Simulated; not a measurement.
Values are calculated unless marked as measured or tabulated.
Pu XVIII, 77 electrons, occupied as [Xe] 4f14 5d9. Level of theory: scalar-relativistic Kohn-Sham, PBEsol, spin-polarised, spherical densities, finite nucleus; open shells are filled with parallel spins first (spin-orbit coupling, left out, can overturn this in heavy ions); Fermi nuclear charge, rms radius 5.8948 fm (a radial shooting solver on a logarithmic mesh with Libxc functionals).

Unscreened Slater integrals over Kohn-Sham orbitals (eV). They are taken over the spin-up orbitals. Empty in this configuration: 6s.

integral,value
"F0(5d,5d)",31.051
"F2(5d,5d)",16.591
"F4(5d,5d)",11.420
"F0(5d,5p)",32.743
"F2(5d,5p)",17.331
"G1(5d,5p)",21.721
"G3(5d,5p)",13.806
"F0(5d,5s)",34.080
"G2(5d,5s)",15.471
"F0(5d,6s)",23.920
"G2(5d,6s)",4.1988
"F0(5p,5p)",34.860
"F2(5p,5p)",18.859
"F0(5p,5s)",36.592
"G1(5p,5s)",24.276
"F0(5p,6s)",24.552
"G1(5p,6s)",2.5680
"F0(5s,5s)",38.752
"F0(5s,6s)",25.069
"G0(5s,6s)",1.6214
"F0(6s,6s)",20.862

Derived for the open shells (J is the average intra-shell exchange parameter used in DFT+U). 5d: Racah B = F2/49 - 5 F4/441 = 0.2091 eV, C = 35 F4/441 = 0.9063 eV, C/B = 4.33, F4/F2 = 0.688, J = (F2 + F4)/14 = 2.001 eV.

Cost: the calculation behind this took 0.27 s of wall time on one thread (processor not recorded).
